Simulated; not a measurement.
The protactinium ion Pa2+ inside a hard spherical wall (all orbitals vanish at R), configuration held at [Rn] 5f2 6d1 and not refilled when levels cross. Calculated with a radial shooting solver on a logarithmic mesh with Libxc functionals: scalar-relativistic Kohn-Sham, PBE, spin-polarised, spherical densities, finite nucleus; open shells are filled with parallel spins first (spin-orbit coupling, left out, can overturn this in heavy ions); Fermi nuclear charge, rms radius 5.6995 fm. Eigenvalues in eV for spin up, with the zero of energy where the potential of the charges vanishes at infinity; a dash marks a level that is unbound or too diffuse for the functional's potential to be trusted. A positive occupied level is held by the wall or, in an anion where self-interaction has pushed it up, behind a barrier. The pressure on the wall is -dE/dV.

| R (bohr) | E (hartree) | kinetic (hartree) | e(6s) | e(6p) | e(5f) | e(7s, empty) | e(6d) | e(7p, empty) | pressure (GPa) |
|---|---|---|---|---|---|---|---|---|---|
| free | -27189.9464 | 31794.462 | -59.022 | -35.773 | -15.629 | -14.965 | -14.480 | -10.244 | 0 |
| 20 | -27189.9464 | 31794.462 | -59.022 | -35.773 | -15.629 | -14.965 | -14.480 | -10.244 | < 0.0001 |
| 15 | -27189.9464 | 31794.462 | -59.022 | -35.773 | -15.629 | -14.965 | -14.480 | -10.244 | < 0.0001 |
| 10 | -27189.9464 | 31794.463 | -59.020 | -35.772 | -15.627 | -14.962 | -14.479 | -10.210 | 0.000669 |
| 8 | -27189.9459 | 31794.467 | -58.996 | -35.750 | -15.604 | -14.902 | -14.451 | -9.911 | 0.0259 |
| 7 | -27189.9443 | 31794.481 | -58.931 | -35.692 | -15.539 | -14.714 | -14.367 | -9.294 | 0.153 |
| 6 | -27189.9369 | 31794.533 | -58.734 | -35.517 | -15.336 | -14.044 | -14.073 | -7.651 | 0.922 |
| 5 | -27189.9026 | 31794.751 | -58.153 | -34.993 | -14.705 | -11.744 | -13.058 | -3.191 | 6.52 |
| 3.5 | -27189.3139 | 31798.224 | -53.589 | -30.159 | -9.303 | 7.619 | -4.111 | 25.577 | 241 |

Cost: 9 timed runs behind this took 0.29 to 0.35 s of wall time each (median 0.33 s), on one thread (processor not recorded).
